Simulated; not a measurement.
`B[Si](B)(C)[SiH3]` + `N=CF` → `BN=CF` + `B[SiH](C)[SiH3]`  (cleavage of the B–Si bond)

Computed with an electronic-structure code on PBE0-D4/def2-TZVP structures; ΔE is electronic, products minus reactants. CBS: MP2 limit from def2 TZ/QZ plus the TZ coupled-cluster correction, frozen cores. This one scheme is used for every species. DFT in def2-TZVPP. HSE06 is defined as in plane-wave codes. One conformer a species, not always the lowest. Close contacts that the SMILES don't draw, and that count in the energies: H···B 1.31 Å in `B[Si](B)(C)[SiH3]`.

```csv
level,ΔE (eV)
PBE-D4,-0.54
BLYP-D4,-1.13
B97M-V,-0.76
HSE06-D4,-0.70
B2PLYP,-1.17
PBE-QIDH,-0.81
MP2/def2-SVP,-1.11
HF/CBS(def2),-2.32
```

(1) What does CCSD(T)/CBS give? (An estimate is asked.)

(2) What do rigid-rotor, harmonic-oscillator terms from PBE0-D4/def2-TZVP frequencies (298.15 K, 1 bar) make of the CCSD(T)/CBS value? (Estimate.)

Largest T1 diagnostic among the species: 0.015.

## Answers

(1) The calculation gave: -0.93 eV. The listed levels differ from it by 0.39, -0.20, 0.17, 0.23, -0.24, 0.12, -0.18, -1.39 eV.

(2) The calculation gave: ΔZPE = -0.12 eV, ΔH = -1.02 eV, ΔS = 30 J/(mol·K), ΔG = -1.12 eV.

The D4 term adds +0.11 eV with B3LYP and +0.06 eV with PBE0; it sums over pairs of atoms, weighted by their polarisabilities, and B3LYP, whose exchange is more repulsive, gets the larger term. At CCSD(T), def2-SVP lies −0.31 eV from the extrapolated value and def2-TZVPP −0.04 eV. From BLYP to BHLYP (50 % exact exchange), in def2-TZVPP and without D4, ΔE moves by −0.27 eV.

B3LYP here is the variant with VWN-RPA as its local correlation; programs differ in this.

CCSD(T)/CBS has its own doubt, a few kJ/mol and more with outer-core shells, so smaller differences from it don't rank the levels.

Wall times of runs on species here (5 to 15 atoms): BLYP-D4/def2-TZVPP single point (4 runs), 0.65 to 2.4 s each; PBE-D4/def2-TZVPP single point (4 runs), 0.8 to 4 s each; CCSD(T)/def2-SVP single point (4 runs), 0.4 to 3.8 s each; B97M-V/def2-TZVPP single point (4 runs), 2.3 to 11 s each; CCSD(T)/def2-TZVPP single point (4 runs), 5.5 s to 16 min each; PBE0-D4/def2-TZVP vibrational analysis (4 runs), 18 s to 3.2 min each. They ran on 2 to 4 threads of Arm Neoverse V1 or Arm Neoverse V2 (where recorded). Some hosts were shared, so the times are rough. The program was a development build.
